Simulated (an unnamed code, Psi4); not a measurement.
System: BeF, charge 0, multiplicity 2. SMILES: [Be][F]
Geometry: optimised at B3LYP-D3(BJ)/def2-TZVP (unnamed code).

Wanted: atomisation energy, in kcal/mol. Terms: 6-31G* and kin with 6d, 5d where marked; open shells spin-unrestricted; non-relativistic; spin-orbit terms left out; atomisation electronic, to ground-state atoms. Ab initio and DFT rows: single points at B3LYP-D3(BJ) geometries (unnamed code). The spin state of an ion or metal species was assumed, not searched.

```csv
species,coefficient,"E at wB97X-D/6-31G* (Psi4), Eh","E at B3LYP/def2-TZVPD (unnamed code), Eh"
[Be][F],-1,-114.57449,-114.66295
Be atom,+1,-14.66235,-14.67202
F atom,+1,-99.69074,-99.77110
```

 1 Eh = 627.5095 kcal/mol.

**Question.** Compute it at each level from the table.

**Answer.** 
- wB97X-D/6-31G*: the sum of coefficient times E is 0.22140 Eh, or 138.93 kcal/mol. Result: 138.9 kcal/mol.
- B3LYP/def2-TZVPD: the sum of coefficient times E is 0.21983 Eh, or 137.95 kcal/mol. Result: 137.9 kcal/mol.
